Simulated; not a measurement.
Ds, 110 electrons, occupied as [Rn] 5f14 6d9 7s1 (a chosen configuration; the ground configuration is not known). Method: Dirac Kohn-Sham, LDA (Slater exchange, Perdew-Wang correlation), spin-unpolarised, spherical densities, point nucleus; open shells fill j = l - 1/2 first; computed with a radial shooting solver on a logarithmic mesh with Libxc functionals.

Unscreened Slater integrals over Kohn-Sham orbitals (cm^-1). Large and small components are both included.

\begin{tabular}{lr}
integral & value \\ \hline
F0(6d5/2,6d5/2) & 98315 \\
F2(6d5/2,6d5/2) & 50423 \\
F4(6d5/2,6d5/2) & 33104 \\
F0(6d5/2,6d3/2) & 102980 \\
F2(6d5/2,6d3/2) & 52863 \\
G2(6d5/2,6d3/2) & 52537 \\
G4(6d5/2,6d3/2) & 34639 \\
F0(6d5/2,7s1/2) & 83293 \\
G2(6d5/2,7s1/2) & 32494 \\
F0(6d5/2,6p3/2) & 116640 \\
F2(6d5/2,6p3/2) & 55027 \\
G1(6d5/2,6p3/2) & 61726 \\
G3(6d5/2,6p3/2) & 38459 \\
F0(6d3/2,6d3/2) & 108350 \\
F2(6d3/2,6d3/2) & 56259 \\
F0(6d3/2,7s1/2) & 85794 \\
G2(6d3/2,7s1/2) & 29161 \\
F0(6d3/2,6p3/2) & 124670 \\
F2(6d3/2,6p3/2) & 61860 \\
G1(6d3/2,6p3/2) & 73501 \\
G3(6d3/2,6p3/2) & 45765 \\
F0(7s1/2,7s1/2) & 75180 \\
F0(7s1/2,6p3/2) & 92033 \\
G1(7s1/2,6p3/2) & 12887 \\
F0(6p3/2,6p3/2) & 152030 \\
F2(6p3/2,6p3/2) & 83069 \\
\end{tabular}

The run behind this took 0.32 s on one thread (processor not recorded).
